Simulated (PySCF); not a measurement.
Polarisability and C₆ of Ra (radium, neutral)

[Rn] 7s2, closed-shell 1S. Computed with PySCF 2.14 in aug-cc-pVDZ-X2C (9s8p6d1f, 70 functions), with scalar relativity by spin-free X2C-1e. Coupled (time-dependent) response in atomic units; α is the mean over directions. A double-zeta set is small for polarisabilities.

| method | mean α (bohr³) | C₆ (like pair) | S(−4) |
| --- | --- | --- | --- |
| r2SCAN0 | 254.2 | 5290 | 24330 |

S(−4) is the Cauchy moment in α(ω) = α(0) + S(−4) ω² + …

Reference α: 246 ± 4 bohr³ (recommended; Schwerdtfeger and Nagle, table of static dipole polarizabilities (2023 update)).

α(iu) at r2SCAN0:

```csv
u (hartree),α(iu) (bohr³)
0,254.2
0.0500,205.7
0.100,133.4
0.200,60.69
0.300,35.54
0.500,18.31
0.750,10.68
1.00,7.042
1.50,3.660
2.00,2.207
3.00,1.039
5.00,0.3871
```

Spin-orbit coupling, which splits the p, d and f shells strongly at this Z, is absent.
